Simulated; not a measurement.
Reactions of `FCC#C[SiH3]`.

Program: an electronic-structure code. Geometries: PBE0-D4/def2-TZVP. ΔE: electronic, gas phase. CCSD(T)/CBS is the MP2 limit (def2-TZVPP, def2-QZVPP) plus CCSD(T) − MP2 in def2-TZVPP, frozen cores. This one scheme is used for every species. Triplets are unrestricted, without spin–orbit coupling. For Ga, Ge outer-core shells are correlated without core-valence functions, which leaves a few kJ/mol of doubt a bond. Scalar relativity is left out up to krypton. One conformer a species, not always the lowest.

(1) Order these by ΔE at CCSD(T)/CBS, lowest first. (Best estimate.)
A. `FCC#C[SiH3]` → `[CH2]` (triplet) + `FC#C[SiH3]`
B. `FCC#C[SiH3]` + CH₃OH → `COC#C[SiH3]` + `CF`
C. `FCC#C[SiH3]` + H₂ → `C#C[SiH3]` + `CF`
D. `FCC#C[SiH3]` → `CC1=C[SiH]1F`
E. `FCC#C[SiH3]` + `C=[CH][GeH2][OH]` → `[OH][GeH2][SiH3]` + `C=CC#CCF`
F. `FCC#C[SiH3]` + `C[Si](C)(O)Cl` → `C[Si](O)([SiH3])Cl` + `CC#CCF`
G. `FCC#C[SiH3]` + `[GaH3]` → `FCC#[C][GaH2]` + SiH₄
H. `FCC#C[SiH3]` → `C=C1C[SiH]1F`

Largest T1 diagnostic: 0.013, for `FC#C[SiH3]`.

Answers

(1) D (-205.7 kJ/mol), H (-161.5 kJ/mol), C (-45.4 kJ/mol), G (-15.8 kJ/mol), E (+25.4 kJ/mol), B (+49.2 kJ/mol), F (+74.5 kJ/mol), A (+492.3 kJ/mol).

Wall times of runs on species here (2 to 12 atoms): PBE0-D4/def2-TZVPP single point (19 runs), 0.05 to 4.7 s each; PBE0-D4/def2-TZVP vibrational analysis (17 runs), 0.15 s to 4.5 min each. They ran on 2 to 4 threads of various AMD EPYC, Arm Neoverse and Intel Xeon processors (where recorded). Some hosts were shared, and the program was a development build.
